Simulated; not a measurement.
PBE against PBE0 for HfCl3, multiplicity 2. Each level is taken at its own relaxed geometries (where no basis is named, def2-TZVP with def2 ECPs; DFT functionals carry a dispersion term only where D3 is named).

The structure compared is the lowest at PBE0 among those that both levels reach and that pass the checks made (modes over 15 cm⁻¹, clear bonding, no singlet with degenerate open orbitals and, where defined, T1 under 0.022 for singlets or 0.03 for open shells and <S²> within 0.1 of the pure value). Its geometry at PBE0:

```xyz
4

Hf     0.0001     0.0007     0.0004
Cl     2.2577    -0.2991    -0.4685
Cl    -0.9967    -1.1948     1.7276
Cl    -1.2611     1.4934    -1.2596
```
Charge 0, spin multiplicity 2.

```json
[
 {"quantity": "mean Cl–Hf bond (Å)", "PBE": "2.334", "PBE0": "2.325", "PBE − PBE0": "+0.008"},
 {"quantity": "highest mode (cm⁻¹)", "PBE": "380", "PBE0": "390", "PBE − PBE0": "-10"},
 {"quantity": "harmonic zero-point energy (kcal/mol)", "PBE": "1.91", "PBE0": "1.96", "PBE − PBE0": "-0.05"}
]
```

The ab initio and DFT runs are unrestricted. Only some starts were tried; other isomers or loose complexes may lie lower. Modes are matched by rank, not by symmetry. 

PBE0 is itself an approximate functional, so these are differences between two approximations. Differences are taken before rounding.
Like structures have the same bonds, angles within 12° and torsions within 30°; open shells and d-metal species must also agree within 0.045 Å and 12 % in the top mode, and such a diatomic may not be both longer by over 0.015 Å and stiffer by over 3 % at one level, to screen out the grossest mismatches of electronic state.
Spin–orbit coupling is left out, which matters for heavy atoms. The multiplicity was held at 2; other spin states were not compared, and one may lie lower.
Bonds are judged by distance (1.2 times the sum of covalent radii, 1.32 for bridging hydrogen, 1.5 where pieces are held stiffly; atoms across a flat four-ring of two O, N, S or halogen bridges, and doubly bridged s-block atoms, are not joined).
